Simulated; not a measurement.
Results of a calculation; reference values are marked as such.
Question: Excited configurations of Cf: one electron is placed in a higher orbital outside [Rn] 5f10 7s1. The ground configuration is [Rn] 5f10 7s2. Level of theory: Dirac Kohn-Sham, PBE, spin-unpolarised, spherical densities, point nucleus; open shells are shared between the two j in proportion to 2j + 1 (a radial shooting solver on a logarithmic mesh with Libxc functionals). Excitation = E - E(ground); binding = E(ion) - E, where the ion is the core of charge +1; n* = 1/sqrt(2 binding) in atomic units, and the quantum defect is n - n*. Eigenvalue and <r> are those of j = l + 1/2.

| outer orbital | excitation (eV) | binding (eV) | n* | quantum defect | eigenvalue (eV) | <r> (bohr) |
|---|---|---|---|---|---|---|
| 6d | 3.188 | 3.428 | 1.992 | 4.008 | -0.708 | 4.466 |
| 6f | 5.692 | 0.924 | 3.838 | 2.162 | -0.430 | 16.97 |
| 7p | 3.194 | 3.422 | 1.994 | 5.006 | -1.487 | 6.199 |
| 7d | 5.185 | 1.431 | 3.083 | 3.917 | -0.702 | 12.25 |

Estimate the row for 7f.

Answer: excitation (eV) 5.971; binding (eV) 0.645; n* 4.593; quantum defect 2.407; eigenvalue (eV) -0.367; <r> (bohr) 28.62. The Delta-SCF ionisation energy is 6.616 eV (NIST Atomic Spectra Database: 6.282 eV, measured). Self-interaction in the functional shifts the binding energies and quantum defects, so they are the method's values and not measured ones. Spin polarisation and multiplet splitting are left out, so open shells lie too high by an amount that depends on their filling. Sharing an open shell by 2j + 1 raises it above the true ground level by a part of the spin-orbit splitting, which enters the differences from NIST.

Beside tabulated values, note that spin-unpolarised runs miss the spin-polarisation part of the exchange energy of open shells.

Time and hardware: 7 timed runs behind this took 0.28 to 0.41 s of wall time each (median 0.34 s), on one thread (processor not recorded).
